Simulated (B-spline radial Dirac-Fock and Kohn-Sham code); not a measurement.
Core and valence levels of Cm³⁺

System: curium as Cm³⁺, [Rn] 5f6 7s1 (an excited configuration); nuclear rms radius 5.8153 fm (A = 247).

Level of theory: relaxed Dirac-Fock hole states (ΔSCF) with Breit and QED corrections and a finite nucleus; an atomic code on a B-spline grid. Correlation energy is missing from these numbers. Energies are counted from the vacuum level. Subshells whose hole state is unreliable or did not converge are left out.

All terms are in eV, carry their sign (relaxation lowers the binding energy) and add up to the binding energy; ⟨r⟩ is the mean radius of the orbital in the initial state.

| subshell | −ε (Koopmans) | relaxation | Breit | self-energy | vacuum polarisation | binding energy | ⟨r⟩ (bohr) |
| --- | --- | --- | --- | --- | --- | --- | --- |
| K (1s) | 129236.7 | -108.60 | -557.46 | -406.75 | 108.30 | 128272.2 | 0.013 |
| L1 (2s) | 24761.5 | -64.97 | -70.72 | -68.49 | 17.71 | 24575.0 | 0.053 |
| L2 (2p1/2) | 23888.4 | -71.12 | -117.14 | -7.47 | 2.43 | 23695.1 | 0.043 |
| L3 (2p3/2) | 19144.2 | -64.14 | -60.34 | -6.35 | -0.51 | 19012.9 | 0.053 |
| M1 (3s) | 6452.1 | -37.03 | -14.22 | -16.10 | 4.17 | 6388.9 | 0.138 |
| M2 (3p1/2) | 6054.5 | -38.74 | -23.95 | -2.17 | 0.63 | 5990.2 | 0.129 |
| M3 (3p3/2) | 4938.5 | -34.89 | -11.49 | -1.70 | -0.16 | 4890.3 | 0.148 |
| M4 (3d3/2) | 4318.8 | -38.78 | -10.36 | 1.00 | -0.18 | 4270.4 | 0.128 |
| M5 (3d5/2) | 4099.6 | -37.55 | -6.84 | 0.45 | -0.17 | 4055.5 | 0.134 |
| N1 (4s) | 1759.0 | -17.54 | -3.32 | -4.34 | 1.14 | 1734.9 | 0.298 |
| N2 (4p1/2) | 1576.1 | -17.74 | -5.73 | -0.49 | 0.16 | 1552.3 | 0.296 |
| N3 (4p3/2) | 1275.3 | -15.73 | -2.33 | -0.38 | -0.06 | 1256.8 | 0.332 |
| N4 (4d3/2) | 985.2 | -16.11 | -1.77 | 0.31 | -0.06 | 967.6 | 0.328 |
| N5 (4d5/2) | 930.4 | -15.53 | -0.91 | 0.18 | -0.06 | 914.1 | 0.338 |
| N6 (4f5/2) | 547.9 | -16.56 | -0.06 | 0.29 | -0.05 | 531.6 | 0.324 |
| N7 (4f7/2) | 533.3 | -16.24 | 0.32 | 0.23 | -0.05 | 517.6 | 0.330 |
| O1 (5s) | 441.2 | -7.20 | -0.74 | -1.10 | 0.29 | 432.4 | 0.617 |
| O2 (5p1/2) | 365.4 | -6.87 | -1.26 | -0.08 | 0.03 | ? | 0.639 |
| O3 (5p3/2) | 290.9 | -5.81 | -0.41 | -0.05 | -0.02 | 284.6 | 0.715 |
| O4 (5d3/2) | 176.5 | -5.05 | -0.21 | 0.10 | -0.02 | 171.3 | 0.790 |
| O5 (5d5/2) | 165.1 | -4.75 | -0.04 | 0.07 | -0.02 | 160.3 | 0.817 |
| O6,7 (5f) | 44.33 | -2.64 | 0.13 | 0.06 | -0.01 | 41.86 | 1.152 |
| P2 (6p1/2) | 71.21 | -1.31 | -0.22 | 0.00 | 0.00 | 69.69 | 1.469 |
| P3 (6p3/2) | 57.14 | -0.90 | -0.05 | 0.00 | -0.01 | 56.18 | 1.679 |
| Q1 (7s) | 27.55 | -0.07 | -0.02 | -0.04 | 0.01 | 27.42 | 3.106 |

Q: Which binding energy belongs in the row of O2 (5p1/2)?

A: 357.2 eV, the sum of the terms in that row (to rounding).

For the deepest level, K (1s), the Breit terms make up -0.435 % of the binding energy, QED -0.233 % and orbital relaxation -0.085 %.

Spin-orbit splittings: 2p 4682.3 eV, 3p 1099.9 eV, 3d 214.9 eV, 4p 295.5 eV, 4d 53.53 eV, 4f 13.97 eV, 5p 72.60 eV, 5d 11.01 eV.

Values without a named source are computed, but for edge energies of neutral atoms, which are taken from tables.
